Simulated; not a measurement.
Species: Md IV. Configuration: [Rn] 5f10 6d2 (not the ground configuration). Method: scalar-relativistic Kohn-Sham, r2SCAN, spin-unpolarised, spherical densities, finite nucleus; meta-GGA in the generalised Kohn-Sham scheme; Fermi nuclear charge, rms radius 5.89 fm (estimated from 0.836 A^(1/3) + 0.57 fm); computed with a radial shooting solver on a logarithmic mesh with Libxc functionals.

Normalised radial functions P(r) = r R(r), r in bohr:

| r | 6d |
|---|---|
| 0.002623 | 0.0002 |
| 0.004138 | 0.0006 |
| 0.006529 | 0.0019 |
| 0.0103 | 0.0059 |
| 0.01625 | 0.0174 |
| 0.02544 | 0.0458 |
| 0.04014 | 0.1026 |
| 0.06332 | 0.1684 |
| 0.09991 | 0.1388 |
| 0.1576 | -0.0881 |
| 0.2467 | -0.2396 |
| 0.3893 | 0.0988 |
| 0.6142 | 0.3621 |
| 0.969 | -0.1671 |
| 1.529 | -0.7366 |
| 2.393 | -0.6536 |
| 3.775 | -0.2449 |
| 5.957 | -0.0286 |

6d: eigenvalue -26.674 eV, 3 radial nodes at r = 0.136, 0.355, 0.874 bohr, <r> = 2.12 bohr, 90 % of the charge inside 3.14 bohr.

Time and hardware: the calculation behind this took 0.35 s of wall time on one thread (processor not recorded).
